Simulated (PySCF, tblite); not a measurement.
Isomers of C5H8Cl4Si. Method: GFN2-xTB as coded in tblite; computed harmonic values from a numerical Hessian at the method's own geometry, unscaled. Errors from tens to a few hundred cm⁻¹ against measured bands are possible. Modes of hydrogen on silicon can be 10 to 20 % off. One conformer each.

Electronic energies: PBE0/pcSseg-1 single points on the GFN2-xTB geometries (PySCF, gas phase).

```csv
SMILES,"electronic energy, lowest = 0 (kJ/mol)"
ClC(Cl)[C@@H](Cl)[C@H](Cl)[C@@H]1C[SiH2]1,483.6
C/C(=C(\[SiH3])C(Cl)Cl)C(Cl)Cl,469.4
C=CC[C@H](CCl)[Si](Cl)(Cl)Cl,0.0
```

Problem. How do GFN2-xTB zero-point energies change the relative energies?

Solution. 
```csv
SMILES,ZPE (kJ/mol),of it from modes above 1550 cm⁻¹,electronic (kJ/mol),"with ZPE, lowest = 0 (kJ/mol)",lowest mode (cm⁻¹),rings
C=CC[C@H](CCl)[Si](Cl)(Cl)Cl,317.6,154.8,0.0,0.0,29,0
C/C(=C(\[SiH3])C(Cl)Cl)C(Cl)Cl,290.6,140.7,469.4,442.3,29,0
ClC(Cl)[C@@H](Cl)[C@H](Cl)[C@@H]1C[SiH2]1,300.1,136.3,483.6,466.1,36,1
```

The zero-point energies span 27.0 kJ/mol, from `C/C(=C(\[SiH3])C(Cl)Cl)C(Cl)Cl` to `C=CC[C@H](CCl)[Si](Cl)(Cl)Cl`. The order is unchanged.

Problem. And how do the electronic energies of GFN2-xTB itself compare?

Solution. `C=CC[C@H](CCl)[Si](Cl)(Cl)Cl` 0.0; `C/C(=C(\[SiH3])C(Cl)Cl)C(Cl)Cl` 289.3; `ClC(Cl)[C@@H](Cl)[C@H](Cl)[C@@H]1C[SiH2]1` 363.2 kJ/mol, lowest = 0. Against the energies above, taken from the same isomer `C=CC[C@H](CCl)[Si](Cl)(Cl)Cl`, the largest difference is 180.1 kJ/mol.

Problem. What do entropy and thermal enthalpy add at 298.15 K and 1 bar (rigid rotor, harmonic oscillator, one conformer each)?

Solution. 
```tsv
SMILES	point group	symmetry number	S (J/(mol K))	H − H(0) (kJ/mol)	ZPE + H − H(0) − TS (kJ/mol)
C=CC[C@H](CCl)[Si](Cl)(Cl)Cl	C1	1	509.6	38.11	203.8
C/C(=C(\[SiH3])C(Cl)Cl)C(Cl)Cl	C1	1	507.0	38.86	178.3
ClC(Cl)[C@@H](Cl)[C@H](Cl)[C@@H]1C[SiH2]1	C1	1	486.2	35.98	191.1
```

Wall time of the runs with 18 atoms in the input: PBE0/pcSseg-1 NMR shielding in PySCF (3 runs), 1.9 to 2 min each. They ran on one thread of Arm Neoverse N1. The times give a sense of scale. The hosts were shared, so the times are rough.
